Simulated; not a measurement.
`[BH2][Al]([NH2])[C](=C)Cl` + `CO[SiH3]` → `[BH2][Al]([CH3])[NH2]` + `C=C(Cl)O[SiH3]`  (redistribution)

Isolated molecules relaxed with PBE0-D4/def2-TZVP; ΔE leaves out vibrations. CCSD(T)/CBS adds triple-zeta CCSD(T) − MP2 to the extrapolated MP2 energy (def2 sets, frozen cores). Functionals use def2-TZVPP. B3LYP here is the variant with VWN-RPA as its local correlation; programs differ in this. One conformer a species, not always the lowest.

Q: Is it downhill or uphill in electronic energy at CCSD(T)/CBS, and by how much? (An estimate is asked.)

A: The calculation gave: Downhill: ΔE = -3.5 kcal/mol.

Q: What do these levels give: PBE-D4, B3LYP-D4, ωB97X-V, ωB97M-V, B2PLYP, PBE, HF/def2-TZVPP, MP2/def2-TZVPP, SCS-MP2/def2-TZVPP, MP2/def2-QZVPP, SCS-MP2/def2-QZVPP, MP2/CBS(def2)? (An estimate is asked.)

A: The calculation gave: PBE-D4 -6.4, B3LYP-D4 -4.2, ωB97X-V -4.6, ωB97M-V -5.1, B2PLYP -4.0, PBE -6.5, HF/def2-TZVPP -0.6, MP2/def2-TZVPP -4.4, SCS-MP2/def2-TZVPP -3.1, MP2/def2-QZVPP -4.4, SCS-MP2/def2-QZVPP -3.0, MP2/CBS(def2) -4.4 kcal/mol.

Largest T1 diagnostic among the species: 0.012.

In def2-TZVPP, CCSD(T) changes the Hartree–Fock value by −3.0 kcal/mol (the triples alone add −0.4 kcal/mol) and MP2 changes it by −3.9 kcal/mol.

Wall times of runs on species here (9 to 12 atoms): PBE-D4/def2-TZVPP single point (4 runs), 2.2 to 3.2 s each; CCSD(T)/def2-TZVPP single point (4 runs), 40 s to 4.8 min each. They ran on 2 to 4 threads of Arm Neoverse V2 or Intel Xeon Platinum 8375C (where recorded). Some hosts were shared, and the program was a development build.
